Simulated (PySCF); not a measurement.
Gas-phase equilibrium of 1 mol NF₃, 78 mol H₂O at 1600 K and 1.00 bar, among 26 species (NH, O₂, F₂, N₂, O, NO, F, HO₂, HOF, H₂O, H, FO, H₂O₂, O₃, HF, H₂, N₂H₂, NH₂OH, N, N₂O, NH₃, F₂O, NO₂, NF₃, NH₂, OH). Only gases are allowed; each row takes one source of thermochemistry for all species, and Cantera finds the minimum.

Energies from PySCF, thermal terms from the rigid-rotor harmonic-oscillator model, ideal gas at 1 bar. 'Table' is the NASA 1993 thermochemical table (part measured, part estimated). † marks an energy on the PBE0/def2-TZVP geometry and frequencies; other levels use their own. MP2 freezes the core. Open shells (unrestricted) among the columns below: O₂ (multiplicity 3), O (multiplicity 3, electronic degeneracy 9), OH (multiplicity 2, electronic degeneracy 4); the rest are closed-shell singlets. Spin-orbit splitting is ignored; it lowers the true energy and changes the entropy of O, OH. MP2 isn't extrapolated to the basis-set limit. The harmonic model lacks anharmonicity and excited electronic states, which grow with temperature; levels with a mode under 35 cm⁻¹ are left out. The table's entry may be an old estimate for OH (not checked at source).

Molecules larger than those listed are left out. Also missing: (HF)n, which can matter at low temperature or high pressure. Table species left out: FO2, HNO, HNO2, HNO3, H2F2, H3F3, H4F4, NF, NF2, NO3, N2H4.

Mole fractions:

```
thermochemistry  x H₂O     x H₂     x OH     x O   x HF    x O₂    x N₂
---------------  -----  -------  -------  ------  -----  ------  ------
table             0.95   6.5e-5  0.00025  1.4e-6  0.037  0.0092  0.0062
BLYP/def2-TZVP†   0.94   0.0018  0.00023  1.6e-7  0.037   0.010  0.0062
HF/def2-TZVP†     0.83    0.045    0.043   0.041  0.035  1.0e-5  0.0059
MP2/def2-SVP†     0.95  0.00047  0.00017  1.8e-6  0.037  0.0095  0.0062
PBE/def2-SVP      0.94   0.0037   5.9e-5  2.0e-8  0.037   0.011  0.0062
PBE/def2-TZVP†    0.95  0.00093   9.8e-5  4.2e-8  0.037  0.0097  0.0062
PBE0/def2-QZVP†   0.95  0.00015  0.00035  8.5e-7  0.037  0.0093  0.0062
```
The most sensitive of these is O: it spans a factor of 10^6.3 over these rows; at this temperature one factor of ten is RT ln 10 = 31 kJ/mol.
